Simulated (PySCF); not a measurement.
## Correlation energy of Rn (radon, neutral)

[Rn], closed-shell 1S. Calculation: PySCF 2.14, in def2-TZVPPD with the def2 core potential (60 electrons) (7s6p4d2f, 59 functions); a scalar-relativistic core potential. Frozen: nothing; 26 electrons correlated.

```
  level  correlation energy (mhartree)
   CCSD                        -593.57
    (T)                         -12.16
CCSD(T)                        -605.73
```

Diagnostics: T1 = 0.0032, D1 = 0.0149, largest double amplitude 0.027.

**Question.** Is a single reference adequate?

**Answer.** Yes, within this model without spin-orbit coupling: T1 lies below 0.03 and no double amplitude reaches 0.07.

The basis has no tight functions for the innermost shells, so their pair energies are far from complete.

This basis was not built for core-valence correlation, so the inner-shell part is incomplete.
